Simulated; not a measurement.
The numbers below are computed, except where a source is named.
Question: The lawrencium ion Lr101+, [He]. Level of theory: non-relativistic Kohn-Sham, LDA (Slater exchange, Perdew-Wang correlation), spin-polarised, spherical densities, point nucleus (a radial shooting solver on a logarithmic mesh with Libxc functionals). Every spin shell is full or empty, so the densities are truly spherical. Functionals are evaluated on that one density, not self-consistently. Rank these orbital-free kinetic functionals by their error against the exact value of the orbitals, and give that value: Thomas-Fermi, von Weizsacker, TF + vW, TF + vW/9, TF + vW/5, APBEK, revAPBEK, Perdew 92, Pearson, LKT, PG1, DePristo-Kress, Ernzerhof.

Answer: Exact: 10535.7 hartree. From best to worst, with 100 (|E| - |E exact|)/|E exact| (equal figures are ties): von Weizsacker 0.00, APBEK +2.19, Pearson -2.23, TF + vW/9 +2.86, Perdew 92 +2.89, DePristo-Kress +3.07, revAPBEK +3.08, Ernzerhof +6.84, Thomas-Fermi -8.25, TF + vW/5 +11.75, PG1 +55.46, LKT +62.76, TF + vW +91.75.

Run time: the run behind this took 0.04 s (wall time) on one thread (processor not recorded).
